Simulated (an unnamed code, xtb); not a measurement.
Species: sum formula BNH3, net charge 1, singlet state. It need not be the lowest isomer of its formula. SMILES: B=[NH2+]

Atoms: B1, N2, H3, H4, H5. Bonds: B1-N2, B1-H3, N2-H4, N2-H5.

Optimised bond lengths (Å) and angles (degrees) at several levels: GFN-FF with xtb; GFN2-xTB with xtb; HF/def2-TZVP with the unnamed code; PBE/def2-TZVP with the unnamed code; PBE0/def2-TZVP with the unnamed code; wB97X-V/def2-TZVP with the unnamed code; MP2/def2-TZVP with the unnamed code.

| coordinate | GFN-FF | GFN2-xTB | HF/def2-TZVP | PBE/def2-TZVP | PBE0/def2-TZVP | wB97X-V/def2-TZVP | MP2/def2-TZVP |
|---|---|---|---|---|---|---|---|
| B1-N2 | 1.330 | 1.294 | 1.307 | ? | 1.311 | 1.315 | 1.318 |
| B1-H3 | 1.228 | 1.150 | 1.164 | ? | 1.173 | 1.174 | 1.170 |
| N2-H4 | 0.999 | 1.026 | 1.006 | ? | 1.020 | 1.021 | 1.021 |
| N2-B1-H3 | 180.0 | 180.0 | 180.0 | 180.0 | 180.0 | 180.0 | 180.0 |
| B1-N2-H4 | 125.3 | 125.9 | 123.1 | ? | 123.4 | 123.3 | 123.1 |
| H4-N2-H5 | 109.4 | 108.2 | 113.7 | ? | 113.3 | 113.4 | 113.8 |

**Question.** Fill in the missing entries.

**Answer.** 
- B1-N2, PBE/def2-TZVP: 1.319
- B1-H3, PBE/def2-TZVP: 1.179
- N2-H4, PBE/def2-TZVP: 1.029
- B1-N2-H4, PBE/def2-TZVP: 123.5
- H4-N2-H5, PBE/def2-TZVP: 113.0
